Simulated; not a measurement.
BF, SMILES `[B]F` (excited triplet) (charge 0, multiplicity 3). This triplet is an excited state, 3.62 eV above the relaxed singlet at the level composite: frozen-core CCSD(T) with HF/cc-pV5Z and the correlation energy extrapolated as X^-3 from cc-pVQZ and cc-pV5Z, plus CCSDT(Q) minus CCSD(T) in cc-pVTZ.

Cartesian coordinates (Å):
SMILES: F[B]
```xyz
2

B      0.6573     0.0000     0.0000
F     -0.6573     0.0000     0.0000
```
Charge 0, spin multiplicity 3.

Frozen-core energies in 6-31g from the program at a geometry from B3LYP-D3(BJ)/def2-TZVP; the UHF reference has <S^2> = 2.004 and the T1 diagnostic is 0.019. MP2 and the coupled-cluster levels are built on this reference, while full CI uses ROHF orbitals (ROHF energy -123.97124 Ha). The frozen cores therefore differ slightly, and the smallest differences from full CI may reflect this as much as the level itself.

| level | energy (Ha) |
|---|---|
| HF | -123.97243 |
| MP2 | -124.11667 |
| CCSD | -124.11912 |

### Question
Estimate the energies of CCSD(T), CCSDT, CCSDT(Q) and full CI, and give each level's error against full CI.

### Answer

```json
[
 {"level": "MP2", "energy (Ha)": "-124.11667", "error against full CI (mHa)": "5.77"},
 {"level": "CCSD", "energy (Ha)": "-124.11912", "error against full CI (mHa)": "3.33"},
 {"level": "CCSD(T)", "energy (Ha)": "-124.12180", "error against full CI (mHa)": "0.64"},
 {"level": "CCSDT", "energy (Ha)": "-124.12219", "error against full CI (mHa)": "0.26"},
 {"level": "CCSDT(Q)", "energy (Ha)": "-124.12252", "error against full CI (mHa)": "-0.08"},
 {"level": "full CI", "energy (Ha)": "-124.12245", "error against full CI (mHa)": "0.00"}
]
```
